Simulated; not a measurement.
Reactions of `C[SiH](S)Cl`.

Computed with an electronic-structure code on PBE0-D4/def2-TZVP structures; ΔE is electronic, products minus reactants. CCSD(T)/CBS is the MP2 limit (def2-TZVPP, def2-QZVPP) plus CCSD(T) − MP2 in def2-TZVPP, frozen cores. This one scheme is used for every species. DFT in def2-TZVPP. Elements past krypton have def2 core potentials. For Se, Zr outer-core shells are correlated without core-valence functions, which leaves a few kJ/mol of doubt a bond. Scalar relativity is left out up to krypton. Each species was taken in one conformer, which may not be the lowest.

```tsv
reaction	PBE0-D4 (eV)	PBE-D4 (eV)	r2SCAN-D4 (eV)
`C[SiH](S)Cl` + H₂ → `S[SiH2]Cl` + CH₄	-0.16	-0.13	-0.13
`C[SiH](S)Cl` + `O[SiH3]` → `C[SiH](S)O[SiH3]` + HCl	-0.14	-0.10	-0.17
`C[SiH](S)Cl` + BH₃ → `B[SiH](C)S` + HCl	1.21	1.16	1.27
`C[SiH](S)Cl` + `C=N` → `C=N[SiH](C)Cl` + H₂S	0.13	0.14	0.09
`C[SiH](S)Cl` + `N[SiH3]` → `C[SiH](S)N[SiH3]` + HCl	0.38	0.39	0.39
`C[SiH](S)Cl` + `[F][Zr]([F])([F])[SeH]` → `C[SiH](F)S` + `[F][Zr]([F])([Cl])[SeH]`	-0.20	-0.15	-0.24
`C[SiH](S)Cl` + `[CH3][AlH2]` → `[CH3][AlH][SiH](C)S` + HCl	0.99	0.94	1.09
`C[SiH](S)Cl` + CH₃SH → `CS[SiH](C)S` + HCl	0.33	0.31	0.37
`C[SiH](S)Cl` + CH₃OH → `CO[SiH](C)Cl` + H₂S	-0.38	-0.35	-0.46
`C[SiH](S)Cl` + `N#CCC1CO1` → `C[SiH](S)C#N` + `ClCC1CO1`	1.21	1.16	1.19
```

(1) Give the CCSD(T)/CBS values in the same order. (An estimate is asked.)

Largest T1 diagnostic: 0.016, for `[F][Zr]([F])([F])[SeH]`.

Answers

(1) The calculation gave: -0.15, -0.21, 1.28, 0.09, 0.33, -0.28, 1.08, 0.36, -0.47, 1.13 eV.

Wall times of runs on species here (2 to 14 atoms): PBE-D4/def2-TZVPP single point (26 runs), 0.1 to 7 s each on 2 to 4 threads, plus one NVIDIA H100 GPU for one of the runs; PBE0-D4/def2-TZVP vibrational analysis (21 runs), 0.15 s to 5.8 min each on 2 to 4 threads. They ran on various AMD EPYC, Arm Neoverse and Intel Xeon processors (where recorded). Some hosts and some GPUs were shared with other jobs. The program was a development build.
